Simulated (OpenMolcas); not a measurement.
Cr2+ (d4) in a complex was computed by CASSCF with the d shell active (OpenMolcas, ANO-RCC-VDZP on the metal). Its lowest spin-free states, and all those of the highest spin:

```csv
2S+1,Degeneracy,E (cm-1)
5,2,0.0
5,1,7349
5,2,8588
3,2,17567
3,1,17870
3,1,18459
3,2,18597
3,1,18864
3,2,19541
3,2,21238
3,2,22105
3,1,23142
```

**Question.** Is the site octahedral, tetrahedral or cube-like, axial, or of lower symmetry?

**Answer.** The states with 2S+1 = 5 have orbital degeneracies 2, 1, 2. There are pairs but no triples, so the site is axial: not cubic, but with a proper or improper axis of order three or more. The run had Cr2+ with 3 ligands (cyanide (C-bound)) in trigonal planar coordination (D3h) at 1.91 Å. A charge of +0.333 e stands 2.4 Å behind each ligand. Ligand basis ANO-RCC-VDZP.

An orbital doublet at a regular site is open to a Jahn-Teller distortion, which this geometry leaves out. Without dynamic correlation the repulsion within the d shell is too large (B by tens of per cent), so at a given field states of lower spin stand too high. CASSCF with metal d orbitals alone favours high spin, so a ground state of lower spin is not ruled out. The least metal-like active orbital is 83 % on the metal (Löwdin) and no ligand orbital is active, so the numbers are rough. Ligand-to-metal charge-transfer states are missing. With cyanide B can be far above the real value. With no ligand orbital active B as a rule stays too high, so bands that hang on it stand too high and its fall with covalency is understated. No π* orbital is active, which lowers the field, and the bond length is a model value, so 10Dq can be off either way by tens of per cent, and charge-transfer states below the high d-d states are missing. No measured value stands beside these numbers; the geometry is a model, was not optimised and need not be the one that this ion takes.

The OpenMolcas run behind this (7 atoms in its input) needed 47 s of wall time on one thread of Arm Neoverse V2. The command was `OMP_NUM_THREADS=1 MOLCAS_MEM=2457 MOLCAS_PROJECT=a pymolcas a.inp > a.log`. The host was shared with other jobs, which can slow a run.
